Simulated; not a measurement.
Reaction (substitution at a C–C bond): `CC#[C][GeH3]` + `[OH][Al]([OH])[F]` → `C[O][Al]([OH])[F]` + `C#[C][GeH3]`

Program: an electronic-structure code. Geometries: PBE0-D4/def2-TZVP. ΔE: electronic, gas phase. CCSD(T)/CBS adds triple-zeta CCSD(T) − MP2 to the extrapolated MP2 energy (def2 sets, frozen cores). This one scheme is used for every species. DFT in def2-TZVPP. For Ge outer-core shells are correlated without core-valence functions, which leaves a few kJ/mol of doubt a bond. Scalar relativity is left out up to krypton. One conformer a species, not always the lowest.

| level | ΔE (kJ/mol) |
| --- | --- |
| ωB97X-V | 82.8 |
| MP2/def2-TZVPP | 92.4 |
| SCS-MP2/def2-QZVPP | 86.0 |
| CCSD/CBS(def2) | 84.7 |

(1) What does CCSD(T)/CBS give? (An estimate is asked.)

Largest T1 diagnostic among the species: 0.012.

Answers

(1) The program gave: +85.6 kJ/mol. The listed levels differ from it by -2.8, 6.8, 0.4, -0.9 kJ/mol.

In def2-TZVPP, CCSD(T) changes the Hartree–Fock value by +8.1 kJ/mol (the triples alone add +0.9 kJ/mol) and MP2 changes it by +16.4 kJ/mol.

CCSD(T)/CBS has its own doubt, a few kJ/mol and more with outer-core shells, so smaller differences from it don't rank the levels.

Wall times of runs on species here (6 to 10 atoms): PBE0-D4/def2-TZVPP single point (4 runs), 1.6 to 4.1 s each on 2 to 4 threads; PBE0-D4/def2-TZVP vibrational analysis (3 runs), 76 s to 4 min each on 2 threads. The processor was Arm Neoverse V2 (where recorded). Some hosts were shared, and the program was a development build.
